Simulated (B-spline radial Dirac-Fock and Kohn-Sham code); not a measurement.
Level of theory: Dirac-Fock (average of configuration) total-energy differences with a finite nucleus, the Breit interaction including its frequency dependence, and self-energy and vacuum-polarisation corrections; a B-spline atomic structure program. Free neutral atoms.

**Question.** Order these X-ray lines by photon energy, lowest first.
A. Hf Mγ
B. Pb Mα2
C. Pd Lβ3
D. Sn Lℓ
E. At Mβ
F. Fr Mγ

**Answer.** A (1897.4 eV), B (2343.4 eV), E (2697.6 eV), D (3042.2 eV), C (3076.2 eV), F (3091.5 eV).

Values without a named source are computed, but for edge energies of neutral atoms, which are taken from tables.
